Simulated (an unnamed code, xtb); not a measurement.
**H2LiNOS2: which of two structures lies lower**

Structure I is a singlet given by its coordinates and structure II is a singlet given by its coordinates. Both are isolated molecules in the gas phase, relaxed with r2SCAN-D4/def2-SVP.

I (Å):

```yaml
atoms:
  - { symbol: Li, position_ang: [-1.5782, 2.1870, -0.1885] }
  - { symbol: N, position_ang: [-2.1855, -1.2720, -1.2606] }
  - { symbol: O, position_ang: [-2.2947, 0.6832, 0.5142] }
  - { symbol: S, position_ang: [-0.1793, 0.7966, -1.4304] }
  - { symbol: S, position_ang: [-1.3104, -0.3391, -0.1350] }
  - { symbol: H, position_ang: [-2.5863, -0.6677, -1.9852] }
  - { symbol: H, position_ang: [-2.9244, -1.7834, -0.7695] }
```

Close contacts (Å): Li1–O3 1.81, Li1–S4 2.33, Li1–S5 2.54, N2–S5 1.70, O3–S5 1.56, S4–S5 2.06, N2–H6 1.03, N2–H7 1.02.

II (Å):

```xyz
7

Li   -0.6170   -1.2921    2.6390
N    -0.0335   -0.1112    1.0094
O    -1.3700   -2.8560    2.2056
S    -2.1853   -2.1285    1.0322
S    -0.7618   -1.2785   -0.2124
H    -0.4194    0.8219    0.8253
H     0.9655   -0.0521    0.7804
```

Close contacts (Å): Li1–N2 2.10, Li1–O3 1.79, Li1–S4 2.40, N2–S5 1.84, O3–S4 1.60, S4–S5 2.07, N2–H6 1.03, N2–H7 1.03.

Energies in hartree; the thermal terms are from r2SCAN-D4/def2-SVP harmonic frequencies (ideal gas, rigid rotor, one conformer each, 400 K, 1 atm) and include the zero-point energy:

```
                               I           II
E, CCSD(T)/def2-TZVP  −934.019858  −933.999327
   zero-point energy     0.034352     0.033626
        H(400 K) − E     0.045129     0.044822
        G(400 K) − E    −0.008104    −0.010017
```

Question: Work out ΔE, ΔE₀, ΔH and ΔG for I → II in kcal/mol (1 Eh = 627.51 kcal/mol) and the equilibrium ratio [II]/[I].

Answer: 1. ΔE = −933.999327 − (−934.019858) = +0.020531 Eh = +12.88 kcal/mol.
2. ΔE₀ = ΔE + ΔZPE = +0.020531 + (−0.000726) Eh = +12.43 kcal/mol.
3. ΔH = ΔE + (−0.000307) Eh = +12.69 kcal/mol.
4. ΔG = ΔE + (−0.001913) Eh = +11.68 kcal/mol, so ΔS = (ΔH − ΔG)/T = +10.5 J/(mol K).
5. kT = 1.2667 mEh, so K = [II]/[I] = exp(−ΔG/kT) = exp(−14.70) ≈ 4.1 × 10^−7.

Structure I is favoured at this temperature. An error of 1 kcal/mol in ΔG would change K by a factor of 3.5. Mirror images and further conformers aren't counted.

Other levels gave ΔE = +7.9 (r2SCAN-D4/def2-SVP); +17.4 (HF/def2-TZVP); +15.3 (MP2/def2-TZVP) kcal/mol. The correlated steps freeze 12 core orbitals; the last core shell of Li is correlated, in a basis made for valence electrons. Programs: unnamed code.

The unnamed code was a development build.
